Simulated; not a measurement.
Atom: phosphorus atom, P, charge 0, multiplicity 4.

Parts of the frozen-core correlation energy in cc-pVDZ (unnamed code hartree). Frozen orbitals: 5; correlated occupied orbitals by spin: 4 and 1; virtual: 9 and 12.

```
term                            value
-------------------------  ----------
reference (HF)             -340.70905
MP2 opposite-spin            -0.04621
MP2 same-spin              (withheld)
CCSD correlation           (withheld)
(T)                          -0.00101
CCSDT minus CCSD(T)          -0.00027
CCSDT(Q) minus CCSD(T)       -0.00035
T1 diagnostic                   0.003
largest doubles amplitude       0.063
<S^2> of the reference     (withheld)
```

**Question.** Fill in the missing entries.

**Answer.** 
- MP2 same-spin, value: -0.01730
- CCSD correlation, value: -0.08127
- <S^2> of the reference, value: 3.750
